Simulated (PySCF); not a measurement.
PySCF input (PW6B95/def2-TZVPD):

```python
from pyscf import gto, scf, dft

mol = gto.M(
    atom='''
    C    -1.40547486    0.30099854    0.07374885
    S     0.21935365   -0.50422896   -0.16615706
    O     1.26866513    0.60802811    0.23096221
    H    -1.53048985    0.62032050    1.11720610
    H    -2.19873660   -0.41231802   -0.18333439
    H    -1.49690385    1.18944476   -0.56554948
    ''',
    basis='def2-tzvpd',
    charge=-1,
    spin=0,
    verbose=4,
)

mf = dft.RKS(mol, xc='pw6b95').density_fit(auxbasis='def2-universal-jkfit')
mf.grids.level = 3
mf.conv_tol = 1e-9
mf.max_cycle = 100
mf.max_memory = 1500
mf.kernel()
if not mf.converged:
    mf = mf.newton()
    mf.kernel(mf.make_rdm1())
mf.analyze()
```

Output:

```
PySCF version 2.14.0

[INPUT] verbose = 4
[INPUT] num. atoms = 6
[INPUT] num. electrons = 34
[INPUT] charge = -1
[INPUT] spin (= nelec alpha-beta = 2S) = 0
[INPUT] symmetry False subgroup None
[INPUT] Mole.unit = angstrom
[INPUT] Symbol           X                Y                Z      unit          X                Y                Z       unit  Magmom
[INPUT]  1 C     -1.405474860000   0.300998540000   0.073748850000 AA   -2.655962560361   0.568804804494   0.139365128502 Bohr   0.0
[INPUT]  2 S      0.219353650000  -0.504228960000  -0.166157060000 AA    0.414518322924  -0.952854638474  -0.313991337063 Bohr   0.0
[INPUT]  3 O      1.268665130000   0.608028110000   0.230962210000 AA    2.397429639486   1.149006603937   0.436455322024 Bohr   0.0
[INPUT]  4 H     -1.530489850000   0.620320500000   1.117206100000 AA   -2.892206652927   1.172235854453   2.111213553693 Bohr   0.0
[INPUT]  5 H     -2.198736600000  -0.412318020000  -0.183334390000 AA   -4.155009994057  -0.779168134023  -0.346451786314 Bohr   0.0
[INPUT]  6 H     -1.496903850000   1.189444760000  -0.565549480000 AA   -2.828738311307   2.247724836699  -1.068733627090 Bohr   0.0

nuclear repulsion = 104.105668913108
number of shells = 58
number of NR pGTOs = 212
number of NR cGTOs = 150
basis = def2-tzvpd
ecp = {}

******** <class 'pyscf.df.df_jk.DFRKS'> ********
method = DFRKS
initial guess = minao
damping factor = 0
level_shift factor = 0
DIIS = <class 'pyscf.scf.diis.CDIIS'>
diis_start_cycle = 1
diis_space = 8
diis_damp = 0
SCF conv_tol = 1e-09
SCF conv_tol_grad = None
SCF max_cycles = 100
direct_scf = False
XC library pyscf.dft.libxc version 7.1.2
    S. Lehtola, C. Steigemann, M. J. T. Oliveira, and M. A. L. Marques,  SoftwareX 7, 1–5 (2018)
XC functionals = pw6b95
    Y. Zhao and D. G. Truhlar,  J. Phys. Chem. A 109, 5656 (2005)
radial grids:
    Treutler-Ahlrichs [JCP 102, 346 (1995); DOI:10.1063/1.469408] (M4) radial grids

becke partition: Becke, JCP 88, 2547 (1988); DOI:10.1063/1.454033
pruning grids: <function nwchem_prune>
grids dens level: 3
symmetrized grids: False
atomic radii adjust function: <function treutler_atomic_radii_adjust>
small_rho_cutoff = 0
Set gradient conv threshold to 3.16228e-05
Initial guess from minao.
tot grids = 76504
******** <class 'pyscf.df.df.DF'> ********
auxbasis = def2-universal-jkfit
init E= -513.904272172795
  HOMO = -0.233205365927169  LUMO = -0.0525507786406047  gap/eV = 4.91586
cycle= 1 E= -513.629830161064  delta_E= 0.274  |g|= 0.958  |ddm|=  1.9
  HOMO = 0.160698912561291  LUMO = 0.173749620425401  gap/eV = 0.35513
cycle= 2 E= -508.696180039151  delta_E= 4.93  |g|= 3.19  |ddm|= 95.1
[...]
cycle= 12 E= -513.83863064401  delta_E= -4.55e-11  |g|= 2.54e-06  |ddm|= 7.32e-05
  HOMO = 0.0332781082186528  LUMO = 0.145450525647631  gap/eV = 3.05237
Extra cycle  E= -513.838630644013  delta_E= -3.75e-12  |g|= 3e-06  |ddm|= 2.73e-05
converged SCF energy = -513.838630644013
**** SCF Summaries ****
Total Energy =                        -513.838630644013278
Nuclear Repulsion Energy =             104.105668913108175
One-electron Energy =                 -921.852235722513910
Two-electron Energy =                  303.907936165392471
Two-electron Coulomb Energy =          345.429982541288268
DFT Exchange-Correlation Energy =      -41.522046375895776
HOMO-LUMO gap [eV] =                     3.052366951456506
**** MO energy ****
MO #1   energy= -89.0390217659981  occ= 2
MO #2   energy= -19.0133719873089  occ= 2
MO #3   energy= -10.1238209523287  occ= 2
MO #4   energy= -7.8340686850901   occ= 2
MO #5   energy= -5.77125358841609  occ= 2
MO #6   energy= -5.76768292842639  occ= 2
MO #7   energy= -5.76198658714665  occ= 2
MO #8   energy= -0.751759570653995 occ= 2
MO #9   energy= -0.564683656618527 occ= 2
MO #10  energy= -0.402614470494633 occ= 2
MO #11  energy= -0.259500020781773 occ= 2
MO #12  energy= -0.253870061656035 occ= 2
MO #13  energy= -0.199217602986458 occ= 2
MO #14  energy= -0.140840026293746 occ= 2
MO #15  energy= -0.12296468440423  occ= 2
MO #16  energy= -0.0383286319763769 occ= 2
MO #17  energy= 0.0332781082186528 occ= 2
MO #18  energy= 0.145450525647631  occ= 0
MO #19  energy= 0.14866267478263   occ= 0
MO #20  energy= 0.162641248609774  occ= 0
MO #21  energy= 0.163536127107043  occ= 0
MO #22  energy= 0.207302256743691  occ= 0
MO #23  energy= 0.220207593451555  occ= 0
MO #24  energy= 0.243022329431403  occ= 0
MO #25  energy= 0.246209623235393  occ= 0
MO #26  energy= 0.263976679221519  occ= 0
MO #27  energy= 0.264057830980617  occ= 0
MO #28  energy= 0.272024354381665  occ= 0
MO #29  energy= 0.293957690204198  occ= 0
MO #30  energy= 0.303622608758054  occ= 0
MO #31  energy= 0.327570892498279  occ= 0
MO #32  energy= 0.331185835088644  occ= 0
MO #33  energy= 0.34312409184298   occ= 0
MO #34  energy= 0.377809296622188  occ= 0
MO #35  energy= 0.399214513547147  occ= 0
MO #36  energy= 0.404261244125714  occ= 0
MO #37  energy= 0.406552250228002  occ= 0
MO #38  energy= 0.415281798923139  occ= 0
MO #39  energy= 0.417794083512561  occ= 0
MO #40  energy= 0.42571454830174   occ= 0
MO #41  energy= 0.451380487192922  occ= 0
MO #42  energy= 0.456761940049074  occ= 0
MO #43  energy= 0.474061341257315  occ= 0
MO #44  energy= 0.476623225386767  occ= 0
MO #45  energy= 0.501436702130754  occ= 0
MO #46  energy= 0.516043934858497  occ= 0
MO #47  energy= 0.528461061197502  occ= 0
MO #48  energy= 0.547556486187622  occ= 0
MO #49  energy= 0.548346280893807  occ= 0
MO #50  energy= 0.567578198513715  occ= 0
MO #51  energy= 0.602431371754708  occ= 0
MO #52  energy= 0.626728430928243  occ= 0
MO #53  energy= 0.629218696281521  occ= 0
MO #54  energy= 0.658553990308571  occ= 0
MO #55  energy= 0.660216036003796  occ= 0
MO #56  energy= 0.690951945602354  occ= 0
MO #57  energy= 0.705790067533973  occ= 0
MO #58  energy= 0.737101268942405  occ= 0
MO #59  energy= 0.780091069660845  occ= 0
MO #60  energy= 0.786995132080335  occ= 0
MO #61  energy= 0.79901648538588   occ= 0
MO #62  energy= 0.815985832233462  occ= 0
MO #63  energy= 0.849105507103369  occ= 0
MO #64  energy= 0.857134902275299  occ= 0
MO #65  energy= 0.860327397660074  occ= 0
MO #66  energy= 0.86451184835917   occ= 0
MO #67  energy= 0.889549568942647  occ= 0
MO #68  energy= 0.904571338483253  occ= 0
MO #69  energy= 0.942851208183154  occ= 0
MO #70  energy= 1.02274828247793   occ= 0
MO #71  energy= 1.04851087116756   occ= 0
MO #72  energy= 1.10245197946959   occ= 0
MO #73  energy= 1.10666467959496   occ= 0
MO #74  energy= 1.12925219473031   occ= 0
MO #75  energy= 1.16012709189623   occ= 0
MO #76  energy= 1.20994912725565   occ= 0
MO #77  energy= 1.26224660266507   occ= 0
MO #78  energy= 1.29830100363623   occ= 0
MO #79  energy= 1.35622507427782   occ= 0
MO #80  energy= 1.38432389695005   occ= 0
MO #81  energy= 1.74936524608167   occ= 0
MO #82  energy= 1.78477950065981   occ= 0
MO #83  energy= 1.78800744533524   occ= 0
MO #84  energy= 1.81887969490457   occ= 0
MO #85  energy= 1.82031753973896   occ= 0
MO #86  energy= 1.83587776954348   occ= 0
MO #87  energy= 1.83892951823332   occ= 0
MO #88  energy= 1.87883238622759   occ= 0
MO #89  energy= 1.92408169883421   occ= 0
MO #90  energy= 1.93562093958653   occ= 0
MO #91  energy= 1.96028523337555   occ= 0
MO #92  energy= 1.97174657866802   occ= 0
MO #93  energy= 2.009074360875     occ= 0
MO #94  energy= 2.02402302529256   occ= 0
MO #95  energy= 2.07211261865595   occ= 0
MO #96  energy= 2.09555431986247   occ= 0
MO #97  energy= 2.15055172998951   occ= 0
MO #98  energy= 2.16972207460183   occ= 0
MO #99  energy= 2.17241076845465   occ= 0
MO #100 energy= 2.2351484467116    occ= 0
MO #101 energy= 2.27523508254192   occ= 0
MO #102 energy= 2.36292704252785   occ= 0
MO #103 energy= 2.36856867661884   occ= 0
MO #104 energy= 2.4452369543015    occ= 0
MO #105 energy= 2.52326522559988   occ= 0
MO #106 energy= 2.56023334822034   occ= 0
MO #107 energy= 2.60463010053732   occ= 0
```
